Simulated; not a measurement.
The einsteinium ion Es+, 98 electrons, occupied as [Rn] 5f10.5 7s1 7p0.5 (fractional occupations, a model configuration). All-electron calculation, Dirac Kohn-Sham, PBE, spin-unpolarised, spherical densities, point nucleus; open shells are shared between the two j in proportion to 2j + 1. Program: a radial shooting solver on a logarithmic mesh with Libxc functionals. Some entries of the table are withheld. Estimate them.

orbital      occ.  eigenvalue (eV)  r(max) (bohr)
1s1/2           2              (1)       0.007033
2s1/2           2        -26713.51        0.04315
2p1/2           2        -25802.63        0.03012
2p3/2           4        -20244.93        0.04002
3s1/2           2              (2)         0.1224
3p1/2           2        -6492.590            (3)
3p3/2           4        -5187.222            (4)
3d3/2           4        -4561.967            (5)
3d5/2           6        -4309.708            (6)
4s1/2           2        -1838.637         0.2716
4p1/2           2        -1650.097         0.2670
4p3/2           4        -1297.358         0.3039
4d3/2           4        -1005.526         0.2906
4d5/2           6        -942.6779         0.3008
4f5/2           6        -558.1690         0.2516
4f7/2           8        -540.8269         0.2560
5s1/2           2        -428.1984         0.5538
5p1/2           2        -351.2438         0.5659
5p3/2           4        -260.7467         0.6396
5d3/2           4        -149.5699            (7)
5d5/2           6        -136.1631            (8)
6s1/2           2         -67.9717          1.162
6p1/2           2         -45.1570          1.260
6p3/2           4         -30.9840          1.474
5f5/2         4.5         -15.6999         0.8373
5f7/2           6         -13.8600         0.8549
7s1/2           1         -10.7002          2.981
7p1/2    0.166667              (9)          3.665
7p3/2    0.333333             (10)          4.311

Answer. 
(1) 1s1/2 eigenvalue (eV): -138982.6
(2) 3s1/2 eigenvalue (eV): -6903.612
(3) 3p1/2 r(max) (bohr): 0.1128
(4) 3p3/2 r(max) (bohr): 0.1323
(5) 3d3/2 r(max) (bohr): 0.1011
(6) 3d5/2 r(max) (bohr): 0.1062
(7) 5d3/2 r(max) (bohr): 0.6783
(8) 5d5/2 r(max) (bohr): 0.7014
(9) 7p1/2 eigenvalue (eV): -6.9050
(10) 7p3/2 eigenvalue (eV): -5.6681

Timing: the run behind this took 0.24 s of wall time on one thread of Arm Neoverse V2. The host was shared with other jobs, which can slow a run.
